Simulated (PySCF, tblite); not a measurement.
Isomers of C4H9F2NSi, one GFN2-xTB conformer each. Single-point energies are computed at PBE0/pcSseg-1 (PySCF, gas phase, no added dispersion term), electronic only.

Problem. Rank them by PBE0/pcSseg-1 energy, lowest first (kcal/mol).
A. `[CH2:1]=[CH:2][Si@H:3]([NH:4][CH3:5])[CH:6]([F:7])[F:8]` with C1–C2–Si3–N4 159°, C2–Si3–N4–C5 -171°, C2–Si3–C6–F7 -58°
B. `[F:1][CH:2]([F:3])/[CH:4]=[CH:5]\[CH2:6][NH:7][SiH3:8]` with F1–C2–C4–C5 160°, C4–C5–C6–N7 11°, C5–C6–N7–Si8 -147°

Solution. A (0.0), B (3.2).

As drawn, the lower has an Si–C bond, which the higher lacks. GFN2-xTB itself gives, in the same order: 17.8, 0.0. GFN2-xTB puts FC(F)/C=C\CN[SiH3] lowest instead.

Problem. Which frontier levels, dipoles and rotational constants go with these structures?

Solution. 
| SMILES | HOMO (eV, PBE0/pcSseg-1) | LUMO (eV) | dipole (D) | A, B, C (MHz) |
| --- | --- | --- | --- | --- |
| C=C[Si@H](NC)C(F)F | -7.00 | -0.52 | 3.02 | 1809, 1452, 852.4 |
| FC(F)/C=C\CN[SiH3] | -7.05 | -0.35 | 2.86 | 2551, 918.5, 764.1 |

Problem. What happens when harmonic zero-point energies from GFN2-xTB frequencies are added?

Solution. 
| SMILES | ZPE (kcal/mol) | electronic (kcal/mol) | with ZPE (kcal/mol) |
| --- | --- | --- | --- |
| C=C[Si@H](NC)C(F)F | 78.2 | 0.0 | 0.0 |
| FC(F)/C=C\CN[SiH3] | 76.2 | 3.2 | 1.1 |

The zero-point energies span 2.0 kcal/mol. The order is unchanged.

Problem. As an exercise, what shares would exp(−E/RT) give at 500 K from these electronic energies alone (no entropy, no degeneracies)?

Solution. RT = 0.994 kcal/mol: C=C[Si@H](NC)C(F)F 96.2 %, FC(F)/C=C\CN[SiH3] 3.8 %.

Wall times with 17 atoms in the input: PBE0/pcSseg-1 NMR shielding in PySCF (2 runs), 84 to 88 s each. They ran on one thread of Intel Xeon at 2.5 GHz. Each time covers all that its run computed. The hosts were shared with other jobs, which can slow a run.
